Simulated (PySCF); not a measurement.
Computed vibrations of [Lr(HCN)]3+

[Lr(HCN)]3+ (singlet). PySCF 2.14.0, RKS PBE0, Lr Stuttgart RSC 1997 with ECP60, N def2-SVP, C def2-SVP, H def2-SVP; non-relativistic Hamiltonian with scalar-relativistic core potentials where named; density fitting; no spin-orbit coupling. Central differences of gradients.

```xyz
4

Lr    0.0000    0.0000   -0.2574
N     0.0000    0.0000    1.8954
C     0.0000    0.0000    3.0605
H     0.0000    0.0000    4.1786
```

Run from Python with OMP_NUM_THREADS=2. Where DIIS fails, smearing, a level shift and second-order steps follow.
It took 98 s on 2 threads of Intel(R) Xeon(R) Platinum 8259CL CPU @ 2.50GHz (Skylake/Cascade Lake), with other jobs on the host.

**Question.** What are the harmonic wavenumbers and infrared intensities?

**Answer.** Modes are labelled in C∞v; negative numbers are unstable modes, those under 60 cm⁻¹ near the noise; a finer grid moves soft modes by up to 10 cm⁻¹.
```
cm⁻¹  km/mol  symmetry
 283    73.8         π
 283    73.8         π
 418    20.2        σ+
 874    12.0         π
 874    12.0         π
2153   799.3        σ+
3140   223.5        σ+
```

**Question.** Is this a minimum?

**Answer.** Yes. Ideal gas at 298.15 K and 1 bar: S = 270.4 J/(mol K), Cp = 53.9 J/(mol K), H − H(0 K) = 12.1 kJ/mol (rigid rotor, harmonic modes, spin degeneracy alone).
